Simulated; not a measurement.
Question: Fm9+, configuration [Xe] 4f14 5d10 5f6 6s1 6p6 (not the ground configuration). All-electron calculation, scalar-relativistic Kohn-Sham, PBE, spin-polarised, spherical densities, finite nucleus; open shells are filled with parallel spins first (spin-orbit coupling, left out, can overturn this in heavy ions); Fermi nuclear charge, rms radius 5.89 fm (estimated from 0.836 A^(1/3) + 0.57 fm). Program: a radial shooting solver on a logarithmic mesh with Libxc functionals. Some entries of the table are withheld. Estimate them.

orbital  occ.  eigenvalue (eV)  <r^2> (bohr^2)  <1/r> (bohr^-1)
1s up       1        -142716.8       0.0002050            143.7
1s down     1        -142716.7       0.0002050            143.7
2s up       1        -27707.10        0.003027            33.95
2s down     1        -27706.99        0.003027            33.95
2p up       3        -22305.01        0.002845            26.91
2p down     3        -22304.90        0.002844            26.91
3s up       1        -7296.712         0.01943            12.40
3s down     1        -7295.488         0.01943            12.40
3p up       3        -5825.150         0.02161            10.45
3p down     3        -5823.847         0.02161            10.46
3d up       5        -4707.958         0.01815            9.592
3d down     5        -4706.914         0.01814            9.593
4s up       1        -2061.749         0.08802            5.438
4s down     1        -2060.933         0.08803            5.437
4p up       3        -1582.384          0.1053            4.669
4p down     3        -1581.682          0.1053            4.668
4d up       5        -1156.734          0.1138            4.211
4d down     5        -1155.939          0.1137            4.211
4f up       7        -726.8089          0.1075            3.873
4f down     7        -725.5943          0.1074            3.874
5s up       1        -594.4964          0.3567            2.523
5s down     1        -590.8194          0.3549            2.532
5p up       3        -439.7728          0.4565            2.152
5p down     3        -435.1679          0.4538            2.161
5d up       5        -291.8370          0.5961            1.833
5d down     5        -286.5255          0.5933            1.841
6s up       1        -197.9321           1.441            1.181
6s down     0        -193.0267           1.467            1.167
6p up       3        -152.3289           1.960           0.9901
5f up       6        -151.8263          0.9430              (1)
6p down     3        -148.6657           2.011           0.9727
5f down     0        -146.2836          0.9564              (2)

Answer: 
(1) 5f up <1/r> (bohr^-1): 1.424
(2) 5f down <1/r> (bohr^-1): 1.421

Run time: the calculation behind this took 0.35 s of wall time on one thread (processor not recorded).
